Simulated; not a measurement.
A set of 12 reactions (substitution), with CCSD(T)/CBS values in kJ/mol:

```csv
reaction,ΔE
`NBC1N[SiH2]1` + H–F → `FC1N[SiH2]1` + `BN`,91.1
`C[O][Nb](=[NH])([OH])[F]` + `OBF` → `COBF` + `[NH]=[Nb]([OH])([OH])[F]`,9.8
`BOC(O)O` + `C[SeH]` → `C[Se]C(O)O` + `BO`,0.8
`CO[SiH](C)Cl` + `[Li][OH]` → `[Li][O]C` + `CO[SiH2]Cl`,110.9
`B[Se]C(C)O` + `O[SiH3]` → `CC(O)O[SiH3]` + `B[SeH]`,18.1
`C[CH](C)[Cd][NH2]` + `OCC=S` → `COCC=S` + `C[CH2][Cd][NH2]`,48.9
`N=C(N)BF` + H₂S → `N=C(N)S` + `BF`,44.9
`C=C[Si](N)(F)OC` + `C=C(N)O` → `C=COC(=C)N` + `CO[SiH](N)F`,77.7
`CCC(C)(C)OC(C)=O` + `CB(O)F` → `CB(F)OC(C)=O` + `CCC(C)(C)O`,39.7
`CN[Si](N)(F)F` + `OC[SeH]` → `COC[SeH]` + `N[Si](N)(F)F`,-3.8
`BNCO` + CH₃OH → `BNCOC` + H₂O,-11.6
`C=NCF` + `N[SiH2][SiH3]` → `FCN[SiH2][SiH3]` + `C=N`,8.9
```

Computed with an electronic-structure code on PBE0-D4/def2-TZVP structures; ΔE is electronic, products minus reactants. CCSD(T)/CBS adds triple-zeta CCSD(T) − MP2 to the extrapolated MP2 energy (def2 sets, frozen cores). This one scheme is used for every species. DFT in def2-TZVPP. def2 core potentials past Kr. For Cd, Li, Nb, Se outer-core shells are correlated without core-valence functions, which leaves a few kJ/mol of doubt a bond. Scalar relativity is left out up to krypton. One conformer a species, not always the lowest.

Question: Give the mean, mean absolute and largest difference (level minus CCSD(T)/CBS, kJ/mol) for: PBE-D4, r2SCAN-D4, ωB97X-V, ωB97M-V, B2PLYP, PBE, r2SCAN, PBE0, MP2/def2-TZVPP, SCS-MP2/def2-TZVPP, CCSD(T)/def2-TZVPP, HF/def2-QZVPP, MP2/def2-QZVPP, MP2/CBS(def2). (Best estimate.)

Answer: The calculation gave: 
```
             level  mean  mean absolute  largest
            PBE-D4  -1.9            4.7    -15.8
         r2SCAN-D4  -1.6            4.4    -15.1
           ωB97X-V  -3.9            6.0    -22.1
           ωB97M-V  -2.2            3.7    -16.3
            B2PLYP  -3.0            4.9    -17.1
               PBE  -2.9            6.0    -21.6
            r2SCAN  -1.9            5.0    -16.9
              PBE0  -1.8            5.5    -16.1
    MP2/def2-TZVPP   1.3            3.2      6.5
SCS-MP2/def2-TZVPP  -1.8            2.7     -7.3
CCSD(T)/def2-TZVPP  -1.1            2.5     -6.2
     HF/def2-QZVPP  -7.3           13.8    -31.9
    MP2/def2-QZVPP   1.9            4.2      9.1
     MP2/CBS(def2)   2.4            5.2     11.0
```

The largest T1 diagnostic in the set is 0.021, for `[NH]=[Nb]([OH])([OH])[F]` (customary mark 0.02).

CCSD(T)/CBS is a level of theory with its own doubt, and the functionals carry their triple-zeta basis error, so these figures describe this set and don't rank the functionals.

Wall-clock times of runs on species here (2 to 23 atoms): PBE0-D4/def2-TZVPP single point (48 runs), 0.15 to 23 s each on 2 to 5 threads, plus one NVIDIA H100 GPU for 4 of the runs; B97M-V/def2-TZVPP single point (36 runs), 0.45 to 32 s each on 2 to 5 threads, plus one NVIDIA H100 GPU for one of the runs; CCSD(T)/def2-QZVPP single point (13 runs), 0.75 s to 3.2 min each on 2 threads, plus one NVIDIA H100 GPU for one of the runs; PBE0-D4/def2-TZVP vibrational analysis (32 runs), 0.8 s to 6.4 min each on 2 to 4 threads. They ran on various AMD EPYC, Arm Neoverse and Intel Xeon processors (where recorded). Some hosts and some GPUs were shared, and the program was a development build.
